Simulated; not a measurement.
In, configuration [Kr] 4d10 5s2 5p(up 0.875, down 0.125) (fractional occupations, a model configuration).

All-electron calculation, non-relativistic Kohn-Sham, r2SCAN, spin-polarised, spherical densities, point nucleus; meta-GGA in the generalised Kohn-Sham scheme; relativity is left out, which matters for an element this heavy. Program: a radial shooting solver on a logarithmic mesh with Libxc functionals.

Energy parts (eV):
| part | energy |
|---|---|
| total | -156264.379 |
| kinetic | 156202.014 |
| electron-nucleus | -371751.670 |
| Hartree | 63536.130 |
| exchange-correlation | -4250.852 |

Orbitals (lengths in bohr, moments of r in powers of bohr; <r^-3> diverges for s and p1/2; r(max) is where P^2 peaks):
\begin{tabular}{lrrrr}
orbital & occ. & eigenvalue (eV) & r(max) & <r^-3> \\ \hline
1s up & 1 & -26846.79 & 0.02056 & - \\
1s down & 1 & -26846.77 & 0.02056 & - \\
2s up & 1 & -3946.141 & 0.1139 & - \\
2s down & 1 & -3946.144 & 0.1139 & - \\
2p up & 3 & -3681.956 & 0.08930 & 3800 \\
2p down & 3 & -3681.950 & 0.08930 & 3800 \\
3s up & 1 & -751.7218 & 0.3273 & - \\
3s down & 1 & -751.7164 & 0.3273 & - \\
3p up & 3 & -643.1023 & 0.3141 & 686.7 \\
3p down & 3 & -643.0943 & 0.3141 & 686.7 \\
3d up & 5 & -442.7984 & 0.2593 & 108.3 \\
3d down & 5 & -442.7913 & 0.2593 & 108.3 \\
4s up & 1 & -114.1606 & 0.7974 & - \\
4s down & 1 & -114.1461 & 0.7974 & - \\
4p up & 3 & -78.4894 & 0.8285 & 117.3 \\
4p down & 3 & -78.4769 & 0.8286 & 117.2 \\
4d up & 5 & -20.4236 & 0.9257 & 12.26 \\
4d down & 5 & -20.3818 & 0.9256 & 12.30 \\
5s up & 1 & -8.1518 & 2.282 & - \\
5s down & 1 & -7.5628 & 2.261 & - \\
5p up & 0.875 & -2.8739 & 2.883 & 5.486 \\
5p down & 0.125 & -2.1192 & 2.830 & 5.842 \\
\end{tabular}

The highest occupied level is 5p down at -2.119 eV. Spin moment in Bohr magnetons: 0.75. Virial ratio -V/T = 2.00040.

Cost: the calculation behind this took 0.25 s on one thread (processor not recorded).
